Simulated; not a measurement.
`N[Si]Cl` + dimethylamine → `CN(C)[Si]N` + HCl  (ligand exchange at the Si–Cl bond)

Computed with an electronic-structure code on PBE0-D4/def2-TZVP structures; ΔE is electronic, products minus reactants. CBS: MP2 limit from def2 TZ/QZ plus the TZ coupled-cluster correction, frozen cores. This one scheme is used for every species. Functionals use def2-TZVPP. B3LYP here is the variant with VWN-RPA as its local correlation; programs differ in this. One conformer a species, not always the lowest.

`N[Si]Cl`:

```xyz
5

N    -0.010   -0.410    0.515
Si    0.463   -0.325   -1.116
Cl   -0.140    1.654   -1.501
H     0.131   -1.251    1.055
H    -0.444    0.331    1.046
```

`CNC`:

```xyz
10

C     0.630    0.638    0.810
N    -0.630    0.166    0.284
C    -0.482   -0.547   -0.963
H     0.474    1.118    1.778
H     1.049    1.388    0.134
H     1.390   -0.153    0.934
H    -1.086   -0.426    0.966
H    -0.123    0.140   -1.735
H    -1.451   -0.932   -1.290
H     0.228   -1.391   -0.918
```

`CN(C)[Si]N`:

```xyz
13

C     1.170    0.274    0.099
N    -0.115   -0.220   -0.322
C    -0.072   -0.817   -1.638
Si   -1.640   -0.177    0.483
N    -1.286    0.694    1.921
H     1.498    1.126   -0.511
H     1.156    0.590    1.142
H     1.935   -0.508    0.008
H    -1.064   -1.185   -1.914
H     0.244   -0.091   -2.399
H     0.628   -1.662   -1.670
H    -0.431    1.142    2.209
H    -2.024    0.833    2.592
```

HCl:

```xyz
2

Cl    0.306    0.322    0.460
H    -0.306   -0.322   -0.460
```

```tsv
level	ΔE (kJ/mol)	difference from CCSD(T)/CBS
PBE-D4	42.7	3.5
revPBE-D4	39.3	0.1
B3LYP-D4	41.4	2.2
PBE-QIDH	42.1	2.9
revPBE	55.7	16.5
BLYP	53.3	14.1
r2SCAN	44.8	5.6
RPA@PBE/def2-TZVPP	34.5	-4.7
HF/def2-SVP	57.3	18.1
MP2/def2-SVP	33.0	-6.2
CCSD/def2-SVP	38.3	-0.9
CCSD(T)/def2-SVP	35.4	-3.8
HF/def2-TZVPP	58.6	19.4
MP2/def2-TZVPP	33.9	-5.3
SCS-MP2/def2-TZVPP	36.9	-2.3
CCSD(T)/def2-TZVPP	35.0	-4.2
CCSD(T)/CBS	39.2	0
```

Largest T1 diagnostic among the species: 0.013.

Leaving LDA and LC-ωPBE aside and taking each functional with its dispersion term where it has one, the values, not all of them listed here, spread over 6.6 kJ/mol, from revPBE-D4 to B97M-V. LDA lies −17.3 kJ/mol from PBE without D4. The D4 term adds −10.3 kJ/mol with B3LYP and −5.8 kJ/mol with PBE0; it sums over pairs of atoms, weighted by their polarisabilities, and B3LYP, whose exchange is more repulsive, gets the larger term. In def2-TZVPP, CCSD(T) changes the Hartree–Fock value by −23.6 kJ/mol (the triples alone add −3.1 kJ/mol) and MP2 changes it by −24.7 kJ/mol.

CCSD(T)/CBS has its own doubt, a few kJ/mol and more with outer-core shells, so smaller differences from it don't rank the levels.

Wall-clock times of runs on species here (2 to 13 atoms): CCSD(T)/def2-SVP single point (4 runs), 0.1 to 9 s each on 2 to 4 threads; PBE-D4/def2-TZVPP single point (4 runs), 0.25 to 3.2 s each on 2 to 4 threads; B3LYP-D4/def2-TZVPP single point (4 runs), 0.25 to 6 s each on 2 to 4 threads; LC-wPBE/def2-TZVPP single point, 3.3 s on 4 threads; PBE0-D4/def2-TZVP relaxation (4 runs), 0.65 to 41 s each on 2 to 4 threads; PBE0-D4/def2-TZVP vibrational analysis (4 runs), 1.5 s to 3.4 min each on 2 to 4 threads. The processor was Arm Neoverse V1 (where recorded). Some hosts were shared, so the times are rough. The program was a development build.
